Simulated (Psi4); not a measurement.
Psi4 was given this input:
```
memory 2 GB

molecule mol {
0 1
  Se    0.047351    0.282128    0.697224
  F     1.459388    0.743089   -0.373154
  C    -0.562201   -1.176841   -0.464627
  C    -1.104621   -0.672922   -1.786350
  H    -1.324361   -1.694574    0.119423
  H     0.292896   -1.839674   -0.604722
  H    -0.339436   -0.108079   -2.314162
  H    -1.966235   -0.026725   -1.631829
  H    -1.406373   -1.512514   -2.410081
}

set basis def2-sv(p)
set reference rks

energy('pbe')
print_variables()
```

Question: Estimate the total energy that PBE/def2-SV(P) run with Psi4 returns for this input.

Answer: -2579.583284 Ha

Question: Estimate the dipole moment that PBE/def2-SV(P) returns for this input.

Answer: 2.45 D

Question: Predict the nuclear repulsion energy from PBE/def2-SV(P).

Answer: 274.4917 Eh
